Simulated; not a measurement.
Trial structure: C2H5FSi (intended: SMILES C=C(F)[SiH3]), all coordinates scaled by 1.40.

```xyz
9

C     -2.0312    -0.1039    -0.6410
C     -0.6821    -0.3879     0.6177
F     -1.1021    -1.1770     2.2963
Si     1.7645     0.2787     0.1121
H     -1.7251     0.5249    -1.9910
H     -3.4631    -0.5022    -0.3260
H      2.4257    -0.7486    -1.5447
H      2.9519    -0.1866     1.7281
H      1.8615     2.3027    -0.2515
```
Charge 0, spin multiplicity 1.

### Question
Describe the outcome of relaxing it with B3LYP (VWN5)/def2-TZVP, restricted as run.

### Answer
After 13 energy evaluations the energy has fallen by 15.38 eV and the intended bonds are there. Against the start: Newly counted as bonds: C1–C2 (1.87 → 1.32 Å), C1–H5 (1.52 → 1.08 Å), C1–H6 (1.52 → 1.08 Å), C2–F3 (1.90 → 1.37 Å), C2–Si4 (2.59 → 1.89 Å), Si4–H7 (2.06 → 1.48 Å), Si4–H8 (2.06 → 1.48 Å), Si4–H9 (2.06 → 1.48 Å). The end point (Cs): first-order saddle, 135i cm⁻¹. The lowest imaginary mode moves mainly H7, H9, H8. The symmetry of the start probably held the run here.
Followed downhill from there, the structure relaxes by a further 0.077 eV and now the bonds are those of the previous point (now against before: another conformation, C–C–Si–H torsions 0/120° against 60/180°). The end point (Cs): minimum.

Final geometry:
```xyz
9

C     -1.4758    -0.3116    -0.5004
C     -0.5270    -0.0776     0.3941
F     -0.8695    -0.0540     1.7195
Si     1.3027     0.2405     0.0907
H     -1.2317    -0.3356    -1.5529
H     -2.5044    -0.4823    -0.2055
H      1.5361     0.1888    -1.3695
H      2.1084    -0.7943     0.7773
H      1.6714     1.5715     0.6236
```

Bonds are judged by distance (1.2 times the sum of covalent radii, 1.32 for bridging hydrogen, 1.5 where pieces are held stiffly; atoms across a flat four-ring of two O, N, S or halogen bridges, and doubly bridged s-block atoms, are not joined).
